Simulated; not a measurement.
The gradient vanishes at this geometry of NbH4 (point group D2d).

```xyz
5

Nb     0.0000     0.0000     0.0000
H     -0.0301    -0.0538     1.7481
H      1.6382     0.0538    -0.6111
H     -0.7729     1.4447    -0.6125
H     -0.8351    -1.4447    -0.5246
```
Charge 0, spin multiplicity 2.

**Question.** Is this stationary point a minimum or a saddle point for MP2/def2-TZVP with def2 ECPs, unrestricted, no frozen orbitals? Give the evidence from the Hessian.

**Answer.** Minimum. Modes (cm⁻¹): 254, 401, 483, 485, 617, 1888, 1889, 1910, 1939. At this point <S²> of the reference = 0.77. Spin–orbit coupling is left out, which matters for heavy atoms. The multiplicity was held at 2; other spin states were not compared, and one may lie lower.
